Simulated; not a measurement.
An input meant for HfCp(NMe2)3 (C₁₁H₂₃HfN₃) (charge 0, singlet).

```yaml
crystal:
  periodic: [false, false, false]
  atoms:
    - {symbol: Hf, position_ang: [-0.025490, 0.006233, 0.296140]}
    - {symbol: C, position_ang: [-1.242484, -0.088116, 2.542273]}
    - {symbol: C, position_ang: [-0.561165, 1.164958, 2.545603]}
    - {symbol: C, position_ang: [0.838744, 0.901580, 2.587222]}
    - {symbol: C, position_ang: [1.024262, -0.514880, 2.616327]}
    - {symbol: C, position_ang: [-0.261513, -1.126584, 2.591251]}
    - {symbol: H, position_ang: [-2.330532, -0.236371, 2.520716]}
    - {symbol: H, position_ang: [-1.029439, 2.156836, 2.519825]}
    - {symbol: H, position_ang: [1.630658, 1.661383, 2.604717]}
    - {symbol: H, position_ang: [1.987795, -1.039302, 2.652455]}
    - {symbol: H, position_ang: [-0.468842, -2.203868, 2.612890]}
    - {symbol: N, position_ang: [1.892958, -0.009400, -0.499797]}
    - {symbol: C, position_ang: [2.047433, -0.545143, -1.846108]}
    - {symbol: C, position_ang: [3.173359, 0.404992, 0.035171]}
    - {symbol: H, position_ang: [2.456685, 0.220064, -2.552197]}
    - {symbol: H, position_ang: [1.073596, -0.889362, -2.250076]}
    - {symbol: H, position_ang: [2.751961, -1.414150, -1.872511]}
    - {symbol: H, position_ang: [3.075588, 0.820267, 1.055758]}
    - {symbol: H, position_ang: [3.902644, -0.443126, 0.081516]}
    - {symbol: H, position_ang: [3.650399, 1.194066, -0.598105]}
    - {symbol: N, position_ang: [-0.927816, 1.609710, -0.648066]}
    - {symbol: C, position_ang: [-2.280991, 2.008177, -0.318171]}
    - {symbol: C, position_ang: [-0.300918, 2.521591, -1.584477]}
    - {symbol: H, position_ang: [-2.329395, 3.022622, 0.154166]}
    - {symbol: H, position_ang: [-2.753975, 1.291429, 0.387479]}
    - {symbol: H, position_ang: [-2.936668, 2.044745, -1.223686]}
    - {symbol: H, position_ang: [0.725899, 2.185385, -1.830006]}
    - {symbol: H, position_ang: [-0.876257, 2.593627, -2.541022]}
    - {symbol: H, position_ang: [-0.228799, 3.562488, -1.178474]}
    - {symbol: N, position_ang: [-0.942547, -1.598677, -0.645323]}
    - {symbol: C, position_ang: [-0.462720, -2.940629, -0.383200]}
    - {symbol: C, position_ang: [-2.087356, -1.586021, -1.532011]}
    - {symbol: H, position_ang: [-1.222618, -3.583836, 0.130821]}
    - {symbol: H, position_ang: [0.445007, -2.924732, 0.259181]}
    - {symbol: H, position_ang: [-0.177605, -3.472061, -1.325859]}
    - {symbol: H, position_ang: [-2.412504, -0.546538, -1.735978]}
    - {symbol: H, position_ang: [-1.854388, -2.064441, -2.517280]}
    - {symbol: H, position_ang: [-2.962985, -2.142946, -1.111154]}
basis:
  gaussian: {orbitals: def2-mTZVPP, fitting: {mean_field: def2-universal-jkfit}}
hamiltonian: {xc: {name: HF}}
correlation: {method: mp2, frozen_orbitals: {Hf: 0}}
scf: {omitted_lower_state_checks: [starts]}
output: {forces: true}
```

```sh
$ dft run in.yaml --threads 2 --pin off --events-out ev --progress --plain --max-ram 22528MiB --backend cuda --devices 0, --max-vram 18GiB
```

Task: Predict how the program answers.

Result: The program refused the input. Frozen orbitals are typed for one element alone, and the program wants a count for each (the count typed has to fit that element's core, too).
```
Functional definition: HF
Error: "frozen_orbitals" has no count for C
```

Time and hardware: the run behind this (38 atoms in its input) lasted 1.5 s of wall time on one NVIDIA H100 GPU, with 2 threads of AMD EPYC 7R13. The host and GPU were shared with other jobs. The program was a development build.
